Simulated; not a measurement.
The same path of C$_{2}$H$_{9}$BO (13 atoms, charge 0, multiplicity 1) was run 3 times with different band settings. Lost on the way: B1–H2, O11–H13. Made: H2–H13.

Level of theory: RKS PBE-D4/6-31G* in the program.

Relaxed end points:

```xyz
13
Properties=species:S:1:pos:R:3
B 0.031 0.040 0.113
H 0.023 -0.527 1.203
C 1.395 -0.094 -0.717
H 1.495 -1.139 -1.067
H 1.425 0.545 -1.620
H 2.313 0.109 -0.129
C -1.354 -0.001 -0.691
H -1.531 -1.038 -1.036
H -2.243 0.266 -0.087
H -1.356 0.637 -1.594
O 0.100 1.749 0.670
H 0.925 1.777 1.201
H -0.629 1.806 1.325
```

```xyz
13
Properties=species:S:1:pos:R:3
B 0.015 0.569 -0.515
H -0.153 0.251 3.557
C 1.411 0.009 -1.026
H 1.419 -1.097 -1.008
H 1.573 0.288 -2.085
H 2.291 0.358 -0.454
C -1.361 0.123 -1.154
H -1.532 -0.957 -0.983
H -2.224 0.673 -0.742
H -1.355 0.251 -2.252
O -0.056 1.477 0.521
H 0.840 1.688 0.854
H -0.275 0.500 2.858
```

Common settings: movable images 5; climbing image yes; optimiser quadratic models (default); start path through a guess of the saddle point; iteration limit 60; end points relaxed.

| run | spring | force threshold |
| --- | --- | --- |
| 1 | 5.0 eV/Å² | 0.05 eV/Å |
| 2 | 50.0 eV/Å² | 0.05 eV/Å |
| 3 | 5.0 eV/Å² | 0.2 eV/Å |

Problem. What does each run give, and how far can it be trusted?

Solution. Run 1: converged after 19 iterations, highest image 0.692 eV above the first end. The profile has 2 maxima (images 1, 3) with wells between them (image 2): this band takes more than one step, which may be the mechanism or a detour left from its start path. Neighbouring images differ by up to 1.7 eV, so the band resolves the path poorly. A vibrational analysis at the climbing image gives one clearly imaginary mode, 1146i cm⁻¹: a first-order saddle point.
Run 2: converged after 19 iterations, highest image 0.692 eV above the first end. Neighbouring images differ by up to 1.6 eV, so the band resolves the path poorly. Another band between the same ends (5 images) ends at a top of the same energy, where a vibrational analysis finds 1 clearly imaginary mode.
Run 3: converged after 21 iterations, highest image 0.694 eV above the first end. The threshold of 0.2 eV/Å is loose, so the images may lie well off the minimum-energy path. The profile has 2 maxima (images 1, 3) with wells between them (image 2): this band takes more than one step, which may be the mechanism or a detour left from its start path. Neighbouring images differ by up to 1.7 eV, so the band resolves the path poorly. Another band between the same ends (5 images) ends at a top of the same energy, where a vibrational analysis finds 1 clearly imaginary mode.
The orbitals stay closed-shell, which can raise the energy where a bond breaks towards radicals; this wasn't checked here.

Wall times: PBE-D4/6-31G* relaxation (2 runs, 13 atoms), 49 to 70 s each; PBE-D4/6-31G* vibrational analysis, 2.2 min; PBE-D4/6-31G* path search (3 runs, 13 atoms), 4.4 to 5.1 min each. They ran on one thread of Arm Neoverse V1. Launch command: `dft run input.yaml --threads 1 --pin off --max-ram 2048MiB --backend cpu --events-out ev --progress --plain --runs-dir out`. This isn't a like-for-like benchmark. The hosts were shared, and the program was a development build.
